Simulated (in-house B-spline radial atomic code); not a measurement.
Successive ionisation energies of protactinium; each step leads to the configuration of the next row (after the last: [Ar] 3d10 4s2 4p1). Dirac energy differences include first-order Breit, QED and recoil terms. NIST's values go from ground level to ground level; the uncertainty of those that are theory runs from under 0.1 % in few-electron ions to several per cent in heavy many-electron ones. Computed with a B-spline radial code for spherical atoms: Dirac-Hartree-Fock, average of the configuration, finite nuclei.

| ion | configuration | ionisation energy (eV) | tabulated value (eV) | tabulated kind | computed minus tabulated (eV) | highest orbital | largest mean radius (bohr) |
| --- | --- | --- | --- | --- | --- | --- | --- |
| Pa44+ | [Kr] 4d10 4f1 | 2117.3 | 2130 | tabulated theory | -13 | 4f7/2 | 0.33179 |
| Pa45+ | [Kr] 4d10 | 2503.7 | 2483 | tabulated theory | 21 | 4d5/2 | 0.33009 |
| Pa46+ | [Kr] 4d9 | 2573.9 | 2550 | tabulated theory | 24 | 4d5/2 | 0.32863 |
| Pa47+ | [Kr] 4d8 | ? | ? | tabulated theory | ? | ? | ? |
| Pa48+ | [Kr] 4d7 | ? | ? | tabulated theory | ? | ? | ? |
| Pa49+ | [Kr] 4d6 | 2788.3 | 2766 | tabulated theory | 22 | 4d5/2 | 0.32433 |
| Pa50+ | [Kr] 4d5 | 2861.0 | 2837 | tabulated theory | 24 | 4d5/2 | 0.32292 |
| Pa51+ | [Kr] 4d4 | 2934.3 | 2968 | tabulated theory | -34 | 4d5/2 | 0.32152 |
| Pa52+ | [Kr] 4d3 | ? | ? | tabulated theory | ? | ? | ? |
| Pa53+ | [Kr] 4d2 | 3082.8 | 3119 | tabulated theory | -36 | 4d5/2 | 0.31874 |
| Pa54+ | [Kr] 4d1 | 3158.0 | 3193 | tabulated theory | -35 | 4d5/2 | 0.31737 |
| Pa55+ | [Ar] 3d10 4s2 4p6 | 3583.0 | 3488 | tabulated theory | 95 | 4p3/2 | 0.31601 |
| Pa56+ | [Ar] 3d10 4s2 4p5 | 3657.8 | 3558 | tabulated theory | 100 | 4p3/2 | 0.31445 |
| Pa57+ | [Ar] 3d10 4s2 4p4 | 3733.1 | 3637 | tabulated theory | 96 | 4p3/2 | 0.31309 |
| Pa58+ | [Ar] 3d10 4s2 4p3 | 3808.8 | 3709 | tabulated theory | 100 | 4p3/2 | 0.31174 |
| Pa59+ | [Ar] 3d10 4s2 4p2 | 3885.0 | 4077 | tabulated theory | -192 | 4p3/2 | 0.3104 |

(1) Fill in the row of Pa47+.

(2) Fill in the row of Pa48+.

(3) Fill in the row of Pa52+.

Where a p, d or f electron is removed, the computed value is a mean over both j, so it misses the tabulated one by a part of the spin-orbit splitting; averaging over terms and missing correlation add to the gap, relatively most at low charge.

Results:

(1) ionisation energy (eV): 2644.7; tabulated value (eV): 2620; computed minus tabulated (eV): 25; highest orbital: 4d5/2; largest mean radius (bohr): 0.32719.

(2) ionisation energy (eV): 2716.2; tabulated value (eV): 2696; computed minus tabulated (eV): 20; highest orbital: 4d5/2; largest mean radius (bohr): 0.32576.

(3) ionisation energy (eV): 3008.3; tabulated value (eV): 3040; computed minus tabulated (eV): -32; highest orbital: 4d5/2; largest mean radius (bohr): 0.32013.

Timing: 17 timed runs behind this took 0.56 to 1.1 s of wall time each (median 0.7 s), on one thread (processor not recorded).
